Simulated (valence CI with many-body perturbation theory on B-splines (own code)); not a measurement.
The numbers below are computed, except where a source is named.
**Bk LXVI: magnetic and hyperfine properties of the levels**

Method: relativistic CI+MBPT: four valence electrons over a frozen Dirac-Fock core [Ar] 3d10, radial functions for each j: 11 s, 11 p, 10 d, 8 f, 5 g, 2 h, with the one-electron correlation potential Σ1 (screened to all orders), the two-electron term Σ2, the three-electron term Σ3, Breit, model QED; selected single and double excitations, second order for the rest, scaled by the run's own slope (own B-spline code, finite nucleus).

The last digits are not significant, and no measured levels were compared; by estimate large intervals hold to a few tenths of a per cent, small ones and those within an open d or f shell to about a per cent. Among the levels kept, up to 570 cm⁻¹ of a level comes from second order outside the variational space, and about a tenth of that is noise between levels of different J, which matters for small intervals.

A/g_I is the dipole constant over the nuclear g factor μ/I (μ in nuclear magnetons, uniformly magnetised nucleus), B/Q the quadrupole constant per barn. Both hold the static response of the core; the bare values leave it out. Large factors of s and p1/2 electrons are usually good to 5 to 10 %; those of open d and f shells near neutrality can be off by tens of per cent, and small factors of p3/2, d and f electrons come from cancelling terms and can be off by a factor of two or in sign, in half-filled shells by more. B is blank for J = 1/2, where it vanishes, and for nearly pure S terms. Energies count from the lowest level. Levels with J = 0 are left out.

Levels are named by their leading jj configuration (3d3/2^4 stands for four electrons in 3d with j = 3/2), which in mixed levels can hold well under half, so a name can repeat and another be missing. Letters in brackets count levels of one name in rising energy.

```
                     Level  E (Ry)      g  A/g_I (MHz)  A/g_I bare  B/Q (MHz/b)  B/Q bare
    (4s^2 4p1/2 4p3/2) J=1  30.188  1.492      -476000     -467000       190000    185000
    (4s^2 4p1/2 4p3/2) J=2  30.636  1.161       820000      798000       361000    353000
    (4s 4p1/2^2 4p3/2) J=2  42.145  1.512      2000000     1940000       365000    357000
    (4s 4p1/2^2 4p3/2) J=1  43.685  1.111     -1610000    -1570000       210000    205000
    (4s^2 4p1/2 4d3/2) J=2  47.579  0.753       759000      743000        78900     78100
    (4s^2 4p1/2 4d3/2) J=1  49.681  0.843      -637000     -618000        39000     38600
    (4s^2 4p1/2 4d5/2) J=2  54.775  1.284      -394000     -383000        52500     51800
    (4s^2 4p1/2 4d5/2) J=3  54.898  1.104       489000      479000        57000     56200
    (4s 4p1/2^2 4d3/2) J=1  59.671  0.463     -1770000    -1720000        34900     34600
    (4s 4p1/2^2 4d3/2) J=2  60.112  1.116      1920000     1870000        67200     66700
        (4s^2 4p3/2^2) J=2  61.183  1.318       176000      170000        18600     18200
    (4s 4p1/2^2 4d5/2) J=3  66.576  1.335      1260000     1230000        58100     57200
    (4s 4p1/2^2 4d5/2) J=2  67.455  1.035     -1190000    -1150000        45500     45000
(4s 4p1/2 4p3/2^2) J=2 [a]  71.801  1.552      1230000     1200000        59000     57600
    (4s 4p1/2 4p3/2^2) J=3  72.805  1.319      1810000     1760000         7730      7660
    (4s^2 4p1/2 4f5/2) J=3  73.385  0.816       472000      462000        21500     19300
    (4s^2 4p1/2 4f5/2) J=2  74.082  0.877      -442000     -428000        10300      8760
(4s 4p1/2 4p3/2^2) J=1 [a]  74.281  1.301      1970000     1910000      -264000   -258000
(4s 4p1/2 4p3/2^2) J=2 [b]  74.391  1.083        -6170       -7210       -29700    -29100
(4s 4p1/2 4p3/2^2) J=1 [b]  74.561  1.337       811000      788000       209000    204000
    (4s^2 4p1/2 4f7/2) J=3  75.710  1.195      -313000     -304000        12000      9120
    (4s^2 4p1/2 4f7/2) J=4  75.743  1.076       355000      347000        10300      7050
    (4s^2 4p3/2 4d3/2) J=2  79.545  1.051        84100       82300       -11500    -11200
    (4s^2 4p3/2 4d3/2) J=3  79.696  1.076       146000      143000       430000    421000
    (4s^2 4p3/2 4d3/2) J=1  79.757  1.093       159000      155000      -179000   -175000
    (4s^2 4p3/2 4d5/2) J=4  84.533  1.241        85800       83900       456000    445000
    (4s^2 4p3/2 4d5/2) J=2  85.146  1.223        57100       56900      -249000   -243000
    (4s 4p1/2^2 4f5/2) J=2  85.567  0.643     -1230000    -1200000         4110      2630
    (4s 4p1/2^2 4f5/2) J=3  85.713  1.059      1230000     1200000         7740      5900
     (4p1/2^2 4p3/2^2) J=2  86.243  1.305       223000      216000        23200     22700
    (4s^2 4p3/2 4d5/2) J=3  86.382  1.209       103000      101000       -23200    -22100
    (4s^2 4p3/2 4d5/2) J=1  86.758  1.070       -39600      -34600        59500     58300
    (4s 4p1/2^2 4f7/2) J=4  87.646  1.251       949000      927000          596     -2460
    (4s 4p1/2^2 4f7/2) J=3  88.050  1.010      -898000     -872000          252     -2430
```

Run time: the run behind this took 2.8 min of wall time on one thread of Arm Neoverse V1. The host was shared with other jobs.
